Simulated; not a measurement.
Harmonic frequencies (cm⁻¹) at PBE0-D4/def2-TZVP from the program: 62, 100, 118, 323, 368, 444, 448, 524, 574, 600, 635, 662, 747, 790, 813, 878, 908, 918, 1096, 1293, 1361, 2240, 2242, 2264, 2584, 3120, 3200.

Each molecule was computed in one conformer, which needn't be the lowest.

Which molecule is it?
A. `[SiH3]B[CH2][GaH2]`
B. `[SiH3]C1(S)CO1`
C. `FB[SiH]1C[SiH2]1`
D. `[TeH]B1N[SiH2]1`

C.

Wall times of runs on species here: PBE0-D4/def2-TZVP vibrational analysis (4 runs), 93 s to 3 min each. They ran on 2 to 4 threads of various Arm Neoverse and Intel Xeon processors (where recorded). Some shared hosts; development build.
